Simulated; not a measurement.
Species: neutral samarium. Configuration: [Xe] 4f6 6s2 (the NIST ground configuration). All-electron calculation, scalar-relativistic Kohn-Sham, r2SCAN, spin-polarised, spherical densities, finite nucleus; open shells are filled with parallel spins first (spin-orbit coupling, left out, can overturn this in heavy ions); meta-GGA in the generalised Kohn-Sham scheme; Fermi nuclear charge, rms radius 5.0819 fm. Program: a radial shooting solver on a logarithmic mesh with Libxc functionals.

Normalised radial functions P(r) = r R(r), r in bohr:

r,5p down
0.00448,0.0105
0.007182,0.0230
0.01142,0.0478
0.01831,0.0930
0.02912,0.1557
0.04632,0.2012
0.07426,0.1328
0.1181,-0.1119
0.1893,-0.2900
0.3011,0.0434
0.4828,0.4419
0.7678,-0.0758
1.221,-0.8161
1.958,-0.7205
3.114,-0.2386
4.992,-0.0301
7.939,-0.0010
12.73,0.0000

5p down: eigenvalue -22.587 eV, 3 radial nodes at r = 0.0984, 0.290, 0.737 bohr, <r> = 1.69 bohr, 90 % of the charge inside 2.49 bohr.

Timing: the calculation behind this took 5.3 s on one thread (processor not recorded).
